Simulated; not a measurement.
A set of 12 reactions (substitution), with CCSD(T)/CBS values in kJ/mol:

| reaction | ΔE |
| --- | --- |
| `[CH3][GaH][SiH3]` + `CC[TeH]` → `CC[Te]C` + `[SiH3][GaH2]` | 26.1 |
| `CO[SiH](O)O[SiH2]O` + `N[Si]O` → `CO[Si]N` + `O[SiH2]O[SiH](O)O` | -5.9 |
| `N=C(N)F` + `N[SiH2]S` → `N=C(F)S[SiH2]N` + NH₃ | 31.1 |
| `B[SiH](F)OC` + `C[NH][GaH2]` → `C[N](C)[GaH2]` + `B[SiH](O)F` | -28.4 |
| `NCC[CH2][AlH2]` + `BO` → `BO[CH2][AlH2]` + `CCN` | 58.8 |
| `N=COCF` + `NBCl` → `N=CNBCl` + `OCF` | -0.4 |
| `C[C@@H]1[O][Ge@@H]1[OH]` + `C=C([SiH3])S` → `C=C([SiH3])SC` + `[OH][GeH]1[CH2][O]1` | 26.9 |
| `C[BH][Zn][OH]` + `[NH2][Al]([Cl])[Cl]` → `C[NH][Al]([Cl])[Cl]` + `[BH2][Zn][OH]` | 91.2 |
| `N[SiH2]CS[SiH3]` + NH₃ → `NC[SiH2]N` + `[SiH3]S` | 41.9 |
| `CCCCCCCCCCCC` + CH₃OH → `CCCOC` + `CCCCCCCCC` | 32.0 |
| `[OH][AlH][CH2][SeH]` + `O[SiH2]F` → `[OH][AlH][CH2]O[SiH2]F` + H₂Se | 89.1 |
| `CCCCSC` + `BO[SiH2]S` → `BO[SiH2]SC` + `CCCSC` | 12.6 |

Isolated molecules relaxed with PBE0-D4/def2-TZVP; ΔE leaves out vibrations. CCSD(T)/CBS is the MP2 limit (def2-TZVPP, def2-QZVPP) plus CCSD(T) − MP2 in def2-TZVPP, frozen cores. This one scheme is used for every species. DFT in def2-TZVPP. B3LYP here is the variant with VWN-RPA as its local correlation; programs differ in this. def2 core potentials past Kr. For Ga, Ge, Se, Te outer-core shells are correlated without core-valence functions, which leaves a few kJ/mol of doubt a bond. Scalar relativity is left out up to krypton. One conformer a species, not always the lowest. Close contacts that the SMILES don't draw, and that count in the energies: Se···Al 2.72 Å in `[OH][AlH][CH2][SeH]`.

Task: Give the mean, mean absolute and largest difference (level minus CCSD(T)/CBS, kJ/mol) for: PBE-D4, r2SCAN-D4, B3LYP-D4, PBE, PBE0, B3LYP, SCS-MP2/def2-TZVPP, CCSD/def2-TZVPP, CCSD(T)/def2-TZVPP, HF/def2-QZVPP, MP2/def2-QZVPP, SCS-MP2/def2-QZVPP, HF/CBS(def2), CCSD/CBS(def2). (Best estimate.)

Result: the program gave:
```json
{"level": "PBE-D4", "mean": "-1.7", "mean absolute": "2.6", "largest": "-6.7"}
{"level": "r2SCAN-D4", "mean": "0.2", "mean absolute": "3.3", "largest": "-9.1"}
{"level": "B3LYP-D4", "mean": "-2.9", "mean absolute": "4.7", "largest": "-15.0"}
{"level": "PBE", "mean": "-2.2", "mean absolute": "4.9", "largest": "-16.6"}
{"level": "PBE0", "mean": "-0.6", "mean absolute": "4.6", "largest": "-13.8"}
{"level": "B3LYP", "mean": "-3.5", "mean absolute": "8.0", "largest": "-23.3"}
{"level": "SCS-MP2/def2-TZVPP", "mean": "-0.8", "mean absolute": "1.8", "largest": "-5.6"}
{"level": "CCSD/def2-TZVPP", "mean": "-0.2", "mean absolute": "4.0", "largest": "-7.9"}
{"level": "CCSD(T)/def2-TZVPP", "mean": "-0.2", "mean absolute": "2.1", "largest": "-4.6"}
{"level": "HF/def2-QZVPP", "mean": "-2.7", "mean absolute": "12.9", "largest": "29.1"}
{"level": "MP2/def2-QZVPP", "mean": "1.4", "mean absolute": "3.2", "largest": "9.3"}
{"level": "SCS-MP2/def2-QZVPP", "mean": "-0.7", "mean absolute": "1.3", "largest": "-3.5"}
{"level": "HF/CBS(def2)", "mean": "-2.8", "mean absolute": "13.0", "largest": "29.1"}
{"level": "CCSD/CBS(def2)", "mean": "0.0", "mean absolute": "1.9", "largest": "5.5"}
```

The largest T1 diagnostic in the set is 0.017, for `[BH2][Zn][OH]` (customary mark 0.02).

CCSD(T)/CBS is a level of theory with its own doubt, and the functionals carry their triple-zeta basis error, so these figures describe this set and don't rank the functionals.

Wall times of runs on species here (3 to 38 atoms): PBE-D4/def2-TZVPP single point (47 runs), 0.75 to 16 s each on 2 to 11 threads, plus one NVIDIA H100 GPU for 7 of the runs; B3LYP-D4/def2-TZVPP single point (47 runs), 0.81 to 16 s each on 2 to 11 threads, plus one NVIDIA H100 GPU for 7 of the runs; r2SCAN-D4/def2-TZVPP single point (47 runs), 1.3 to 18 s each on 2 to 11 threads, plus one NVIDIA H100 GPU for 7 of the runs; MP2/def2-QZVPP single point (38 runs), 3.6 to 47 s each on 2 to 11 threads, plus one NVIDIA H100 GPU for 7 of the runs; PBE0-D4/def2-TZVP relaxation (47 runs), 2.4 s to 4.3 min each on 2 to 11 threads, plus one NVIDIA H100 GPU for 7 of the runs; PBE0-D4/def2-TZVP vibrational analysis (35 runs), 4.5 s to 6.3 min each on 2 to 4 threads. They ran on various AMD EPYC, Arm Neoverse and Intel Xeon processors (where recorded). Some hosts and some GPUs were shared with other jobs. The program was a development build.
